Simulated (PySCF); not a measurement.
OTi (SMILES [O]=[Ti]), triplet, at a GFN2-xTB geometry (such geometries of metal compounds can be far from the true shape).

Here is a job for PySCF.
```python
from pyscf import gto, scf, dft

mol = gto.M(
    atom='''
Ti   -0.000000   -0.000000   -0.447374
O     0.000000    0.000000    1.230280
''',
    basis='sto-3g',
    charge=0,
    spin=2,
    verbose=4,
)

mf = dft.UKS(mol)
mf.xc = 'm06'
mf.kernel()
```

### Question
What is the computed number of basis functions (M06/STO-3G (PySCF))?

### Answer
23

### Question
Predict the dipole moment from M06/STO-3G.

### Answer
3.04 D

These values belong to the state on which the SCF converged, which isn't shown to be the lowest.
